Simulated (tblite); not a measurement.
C6H8N2O.
SMILES with atom numbers: `[CH3:1][c:2]1[n:3][n:4][c:5]([CH:6]2[CH2:7][CH2:8]2)[o:9]1` (hydrogens: H10, H11, H12 on C1; H13 on C6; H14, H15 on C7; H16, H17 on C8)

Computed with GFN2-xTB (tblite), gas phase: L-BFGS steps from a force-field or distance-geometry start until the largest atomic force falls under 0.01 eV/Å.

Step 3: E = -729.5304 eV
```
atom  x, y, z in Å  |  force x, y, z in eV/Å
C1      3.2792    0.2484    0.2549   -0.092  -0.027  -0.029
C2      1.8964   -0.1611    0.5930   -0.359  -0.060  -0.073
N3      1.4121   -0.6054    1.7071    0.068   0.046  -0.128
N4      0.0979   -0.8331    1.5124   -0.218  -0.099   0.164
C5     -0.1932   -0.5252    0.2894    0.018   0.055   0.062
C6     -1.5280   -0.6193   -0.3561   -0.094   0.079  -0.014
C7     -2.0639    0.4892   -1.2274    0.141  -0.017  -0.038
C8     -2.6624    0.2642    0.1196    0.084  -0.085   0.078
O9      0.9240   -0.0879   -0.3551   -0.108   0.115  -0.343
H10     3.9335    0.1373    1.1126   -0.105  -0.050   0.074
H11     3.2842    1.2887   -0.0692   -0.012  -0.018  -0.010
H12     3.6508   -0.3663   -0.5649   -0.014   0.022   0.010
H13    -1.8238   -1.6307   -0.6361    0.262   0.138   0.107
H14    -2.6491    0.2300   -2.1028    0.152  -0.048   0.133
H15    -1.4500    1.3651   -1.3709    0.055   0.004  -0.003
H16    -2.4547    0.9703    0.9079    0.051   0.021  -0.008
H17    -3.6601   -0.1522    0.1758    0.172  -0.075   0.019
```

Step 4: E = -729.5484 eV
```
atom  x, y, z in Å  |  force x, y, z in eV/Å
C1      3.2744    0.2468    0.2554   -0.178  -0.032   0.001
C2      1.8836   -0.1618    0.5803   -0.142   0.001   0.026
N3      1.4062   -0.6029    1.6974    0.052  -0.027  -0.047
N4      0.0884   -0.8367    1.5145    0.031   0.043  -0.010
C5     -0.1970   -0.5232    0.2917   -0.067   0.038   0.092
C6     -1.5220   -0.6135   -0.3532   -0.085   0.071   0.019
C7     -2.0557    0.4870   -1.2244    0.077   0.065  -0.038
C8     -2.6550    0.2599    0.1217   -0.003   0.032   0.069
O9      0.9075   -0.0862   -0.3645    0.053   0.095  -0.182
H10     3.9282    0.1345    1.1168   -0.203  -0.052   0.011
H11     3.2831    1.2858   -0.0698   -0.016   0.019   0.001
H12     3.6488   -0.3639   -0.5633    0.015  -0.033  -0.032
H13    -1.8070   -1.6177   -0.6285    0.124  -0.199  -0.005
H14    -2.6398    0.2284   -2.0943    0.060  -0.106  -0.015
H15    -1.4486    1.3623   -1.3713    0.135   0.116   0.004
H16    -2.4526    0.9688    0.9045    0.081   0.090   0.089
H17    -3.6494   -0.1556    0.1772    0.067  -0.123   0.016
```

Step 5: E = -729.5538 eV
```
atom  x, y, z in Å  |  force x, y, z in eV/Å
C1      3.2702    0.2458    0.2555   -0.145  -0.021  -0.024
C2      1.8779   -0.1618    0.5762   -0.020   0.035  -0.007
N3      1.4048   -0.6027    1.6939    0.036  -0.043  -0.013
N4      0.0860   -0.8370    1.5145    0.073   0.056   0.002
C5     -0.1990   -0.5219    0.2939   -0.084   0.066  -0.021
C6     -1.5214   -0.6109   -0.3520   -0.035  -0.016   0.033
C7     -2.0521    0.4873   -1.2237    0.036   0.091  -0.031
C8     -2.6525    0.2594    0.1233   -0.037   0.078   0.048
O9      0.9028   -0.0844   -0.3694    0.038   0.055  -0.039
H10     3.9234    0.1329    1.1182   -0.225  -0.052  -0.001
H11     3.2825    1.2852   -0.0699   -0.026   0.009   0.009
H12     3.6483   -0.3637   -0.5632    0.000  -0.032  -0.018
H13    -1.7999   -1.6167   -0.6262    0.088  -0.214  -0.021
H14    -2.6360    0.2262   -2.0920    0.048  -0.101  -0.039
H15    -1.4461    1.3632   -1.3714    0.133   0.114   0.007
H16    -2.4508    0.9697    0.9047    0.076   0.087   0.096
H17    -3.6453   -0.1586    0.1779    0.042  -0.114   0.019
```

Step 6: E = -729.5624 eV
```
atom  x, y, z in Å  |  force x, y, z in eV/Å
C1      3.2604    0.2437    0.2547   -0.021   0.014  -0.079
C2      1.8678   -0.1607    0.5684    0.135   0.055  -0.039
N3      1.4034   -0.6033    1.6874   -0.004  -0.045   0.016
N4      0.0833   -0.8363    1.5150    0.081   0.091  -0.090
C5     -0.2040   -0.5176    0.2959    0.009   0.063  -0.029
C6     -1.5209   -0.6080   -0.3492   -0.019  -0.095  -0.002
C7     -2.0453    0.4902   -1.2229   -0.038   0.061   0.039
C8     -2.6490    0.2607    0.1268   -0.027   0.112  -0.038
O9      0.8951   -0.0806   -0.3775   -0.026   0.001   0.169
H10     3.9095    0.1287    1.1207   -0.235  -0.053  -0.005
H11     3.2807    1.2840   -0.0698   -0.042  -0.005   0.017
H12     3.6472   -0.3637   -0.5632   -0.032  -0.024   0.007
H13    -1.7853   -1.6192   -0.6226    0.027  -0.157  -0.030
H14    -2.6283    0.2202   -2.0890    0.044  -0.058  -0.052
H15    -1.4387    1.3673   -1.3714    0.095   0.060   0.013
H16    -2.4458    0.9731    0.9073    0.050   0.047   0.077
H17    -3.6372   -0.1665    0.1796    0.003  -0.066   0.025
```

**Question.** Estimate the geometry and energy of step 7. (The exact step hangs on the optimiser's Hessian estimate; all steps are aligned on step 6, rigid shifts and turns removed.)

**Answer.** E = -729.5676 eV, largest force 0.203 eV/Å
```
atom  x, y, z in Å  |  force x, y, z in eV/Å
C1      3.2538    0.2427    0.2525    0.056   0.030  -0.089
C2      1.8630   -0.1594    0.5638    0.159   0.037  -0.042
N3      1.4032   -0.6044    1.6835    0.003  -0.021   0.020
N4      0.0830   -0.8340    1.5135    0.051   0.048   0.000
C5     -0.2063   -0.5137    0.2974   -0.020   0.059  -0.121
C6     -1.5220   -0.6077   -0.3479    0.043  -0.107  -0.002
C7     -2.0416    0.4932   -1.2219   -0.050   0.037   0.031
C8     -2.6473    0.2636    0.1283   -0.030   0.086  -0.044
O9      0.8905   -0.0777   -0.3803   -0.035   0.006   0.196
H10     3.8960    0.1250    1.1222   -0.196  -0.050   0.014
H11     3.2788    1.2833   -0.0695   -0.046   0.004   0.007
H12     3.6460   -0.3644   -0.5631   -0.043  -0.024   0.002
H13    -1.7758   -1.6243   -0.6210   -0.008  -0.060  -0.020
H14    -2.6225    0.2151   -2.0882    0.056  -0.005  -0.029
H15    -1.4321    1.3713   -1.3711    0.036  -0.025   0.022
H16    -2.4417    0.9763    0.9107    0.021  -0.011   0.028
H17    -3.6321   -0.1729    0.1811    0.002  -0.003   0.028
```

The energy changes by -0.0051 eV. The first-order estimate −F·Δx gives -0.0073 eV and the mean of the old and new forces, exact on a quadratic surface, -0.0051 eV. The step makes an angle of 58° with the force vector and moves no atom by more than 0.014 Å.
